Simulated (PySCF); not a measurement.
The numbers are results of PBE-D3(BJ)/def2-TZVP // B3LYP-D3(BJ)/def2-TZVP (PySCF), not measurements. Isolated molecules, 0 K electronic values unless said otherwise. One relaxed conformer stands for a flexible species; it need not be the lowest. Excitations are Tamm–Dancoff values on a coarser integration grid. The basis has no diffuse functions, so Rydberg states are missing or too high.

Reference species (SMILES): `C=C(C#N)C[SiH3]` (neutral, multiplicity 1).

| Quantity | Value |
|---|---|
| HOMO–LUMO gap | 4.36 eV |
| T1 excitation (TDA) | 3.60 eV |
| LUMO | -2.43 eV |
| brightest of the four lowest singlets (TDA) | 5.84 eV |

Changed species: `C/C([SiH3])=C/C#N`.

What does the change do to the HOMO–LUMO gap, T1 excitation (TDA), LUMO and brightest of the four lowest singlets (TDA)?

the HOMO–LUMO gap falls by 0.08 eV, to 4.28 eV; the T1 excitation (TDA) decreases by 0.03 eV, to 3.57 eV; the LUMO drops by 0.20 eV, to -2.63 eV; the brightest of the four lowest singlets (TDA) stays essentially unchanged.
